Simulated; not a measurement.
**Energy profile**

The step: C₃H₉B ([CH3][B]([CH3])[CH3]) + C₃H₆O (CC(C)=O) → C₆H₁₅BO ([CH3][B]([CH3])[O][C]([CH3])([CH3])[CH3]); bonds formed: B1–O5, C2–C6; bonds broken: B1–C2 (atoms numbered as in the saddle structure below).

```json
{"atom": "B1", "x (Å)": "-0.9386", "y (Å)": "0.0186", "z (Å)": "0.2190"}
{"atom": "C2", "x (Å)": "0.1632", "y (Å)": "-1.3330", "z (Å)": "-0.1728"}
{"atom": "C3", "x (Å)": "-2.0574", "y (Å)": "-0.0463", "z (Å)": "-0.9198"}
{"atom": "C4", "x (Å)": "-1.3869", "y (Å)": "-0.1721", "z (Å)": "1.7409"}
{"atom": "O5", "x (Å)": "-0.1862", "y (Å)": "1.3818", "z (Å)": "0.0831"}
{"atom": "C6", "x (Å)": "0.8807", "y (Å)": "0.6913", "z (Å)": "-0.1705"}
{"atom": "C7", "x (Å)": "1.3879", "y (Å)": "0.7013", "z (Å)": "-1.5796"}
{"atom": "C8", "x (Å)": "1.9109", "y (Å)": "0.6083", "z (Å)": "0.9152"}
{"atom": "H9", "x (Å)": "-0.6119", "y (Å)": "-2.0243", "z (Å)": "0.1705"}
{"atom": "H10", "x (Å)": "1.0562", "y (Å)": "-1.6039", "z (Å)": "0.3890"}
{"atom": "H11", "x (Å)": "0.3170", "y (Å)": "-1.5265", "z (Å)": "-1.2324"}
{"atom": "H12", "x (Å)": "-1.6611", "y (Å)": "0.0599", "z (Å)": "-1.9349"}
{"atom": "H13", "x (Å)": "-2.6133", "y (Å)": "-0.9891", "z (Å)": "-0.8852"}
{"atom": "H14", "x (Å)": "-2.7752", "y (Å)": "0.7673", "z (Å)": "-0.7715"}
{"atom": "H15", "x (Å)": "-1.9958", "y (Å)": "-1.0749", "z (Å)": "1.8618"}
{"atom": "H16", "x (Å)": "-0.5584", "y (Å)": "-0.2508", "z (Å)": "2.4525"}
{"atom": "H17", "x (Å)": "-1.9966", "y (Å)": "0.6808", "z (Å)": "2.0557"}
{"atom": "H18", "x (Å)": "1.8669", "y (Å)": "1.6773", "z (Å)": "-1.7213"}
{"atom": "H19", "x (Å)": "0.5648", "y (Å)": "0.6261", "z (Å)": "-2.2878"}
{"atom": "H20", "x (Å)": "2.1292", "y (Å)": "-0.0756", "z (Å)": "-1.7648"}
{"atom": "H21", "x (Å)": "2.3530", "y (Å)": "1.6086", "z (Å)": "0.9877"}
{"atom": "H22", "x (Å)": "1.4479", "y (Å)": "0.3807", "z (Å)": "1.8732"}
{"atom": "H23", "x (Å)": "2.7036", "y (Å)": "-0.1056", "z (Å)": "0.6915"}
```

Electronic energies by CCSD(T) at an estimated basis limit (MP2 extrapolated from triple and quadruple zeta, plus CCSD(T) − MP2 in triple zeta), on PBE0-D4/def2-TZVP structures; C$_{6}$H$_{15}$BO, closed shell; no counterpoise correction. Program: an electronic-structure code. Basis: def2-TZVPP and def2-QZVPP. Cores are frozen in the correlated methods. Extrapolation: Hartree–Fock as exp(−7.88 √X), correlation as X^−2.97.

**Question.** Give the profile in kcal/mol, counted from the separated reactants. (To be estimated.)

**Answer.** The calculation gives:
| point | kcal/mol |
| --- | --- |
| separated: C$_{3}$H$_{9}$B (linked as [CH3][B]([CH3])[CH3]; B1, C2, C3, C4, H9, H10, H11, H12, H13, H14, H15, H16, H17; singlet) + C$_{3}$H$_{6}$O (linked as [CH3][C]([CH3])[O]; O5, C6, C7, C8, H18, H19, H20, H21, H22, H23; singlet) | 0.00 |
| start structure | -3.88 |
| saddle | 17.85 |
| end structure | -40.73 |

The T1 diagnostic stays at or below 0.014.

For scale, one of the runs: CCSD(T)/def2-TZVPP, 458 basis functions, launched by `dft run in.yaml --threads 4 --pin off --events-out ev --progress --plain --max-ram 66560MiB --backend cuda --devices 0, --max-vram 37GiB`. The run took 71 s on 4 CPU threads of an AMD EPYC 7R13 and a share of one NVIDIA H100 (shared host), with 0.94 GiB of host memory at its peak.
